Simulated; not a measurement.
All-electron atom: the holmium ion Ho57+ in [Ne].

Calculated with a radial shooting solver on a logarithmic mesh with Libxc functionals: Dirac Kohn-Sham, PBE, spin-unpolarised, spherical densities, finite nucleus; Fermi nuclear charge, rms radius 5.2022 fm.

Energy parts (Ry):
part                       energy
total                 -17789.5710
kinetic                20018.6339
electron-nucleus      -39001.8898
Hartree                 1436.1975
exchange-correlation    -242.5127

Orbitals (lengths in bohr, moments of r in powers of bohr; <r^-3> diverges for s and p1/2; r(max) is where P^2 peaks):
orbital  occ.  eigenvalue (Ry)      <r>   r(max)  <r^-3>       <r^4>  small-component weight
1s1/2       2        -4416.715  0.02072  0.01311       -   9.208e-07                6.28e-02
2s1/2       2        -1002.235  0.08601  0.07412       -   0.0001317                1.45e-02
2p1/2       2        -974.7296  0.07149  0.05563       -  0.00007970                1.44e-02
2p3/2       4        -909.2218  0.07831  0.06160   12060   0.0001061                1.34e-02
3s1/2       0        -416.9891   0.2052   0.1966       -    0.003377                5.84e-03
3p1/2       0        -407.6779   0.1927   0.1829       -    0.002820                5.76e-03
3p3/2       0        -389.7630   0.2025   0.1931    3451    0.003383                5.49e-03
3d3/2       0        -378.3000   0.1733   0.1477   618.1    0.001960                5.29e-03
3d5/2       0        -373.9019   0.1764   0.1506   543.0    0.002075                5.21e-03

The highest occupied level is 2p3/2 at -12370.6 eV. Summed over all electrons, <r^2> = 0.06104 bohr^2, which gives a Langevin (diamagnetic) susceptibility term of -0.0483 x 10^-6 cm^3/mol. The density falls to 0.001 e/bohr^3 at r = 0.35 bohr.

Run time: the calculation behind this took 0.04 s of wall time on one thread (processor not recorded).
